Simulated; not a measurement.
Gas-phase electronic energies from the program, PBE0-D4/def2-TZVP geometries. CCSD(T)/CBS adds triple-zeta CCSD(T) − MP2 to the extrapolated MP2 energy (def2 sets, frozen cores). Functionals use def2-TZVPP. For Ge outer-core shells are correlated without core-valence functions, which leaves a few kJ/mol of doubt a bond. Scalar relativity is left out up to krypton. Each species was taken in one conformer, which may not be the lowest.

Consider the cleavage of the Ge–Si bond: `[SiH3][GeH2][SiH2][GeH2][SiH2][GeH3]` + `OC(F)(F)F` → `FC(F)(F)[O][GeH3]` + `[SiH3][GeH2][SiH2][GeH2][SiH3]`.

Is it downhill or uphill in electronic energy at CCSD(T)/CBS, and by how much? (Best estimate.)

Computed: Downhill: ΔE = -0.05 eV.

What do these levels give: PBE-D4, revPBE, r2SCANh, SCS-MP2/def2-TZVPP, SCS-MP2/def2-QZVPP, CCSD/CBS(def2)? (Best estimate.)

Computed: PBE-D4 0.08, revPBE -0.02, r2SCANh -0.06, SCS-MP2/def2-TZVPP -0.20, SCS-MP2/def2-QZVPP -0.19, CCSD/CBS(def2) -0.09 eV.

Largest T1 diagnostic among the species: 0.013.

Leaving LDA and LC-ωPBE aside and taking each functional with its dispersion term where it has one, the values, not all of them listed here, spread over 0.26 eV, from B2PLYP to PBE-D4. LDA lies +0.09 eV from PBE without D4. From BLYP to BHLYP (50 % exact exchange), in def2-TZVPP and without D4, ΔE moves by −0.04 eV. In def2-TZVPP, CCSD(T) changes the Hartree–Fock value by +0.30 eV (the triples alone add +0.03 eV) and MP2 changes it by +0.28 eV.

Wall-clock times of runs on species here (6 to 20 atoms): PBE0-D4/def2-TZVPP single point (4 runs), 1.6 to 3.6 s each on 2 to 6 threads, plus one NVIDIA H100 GPU for 2 of the runs; PBE0-D4/def2-TZVP vibrational analysis (2 runs), 60 s to 3.1 min each on 2 to 4 threads. The processor was Arm Neoverse V1 (where recorded). Some hosts and some GPUs were shared, and the program was a development build.
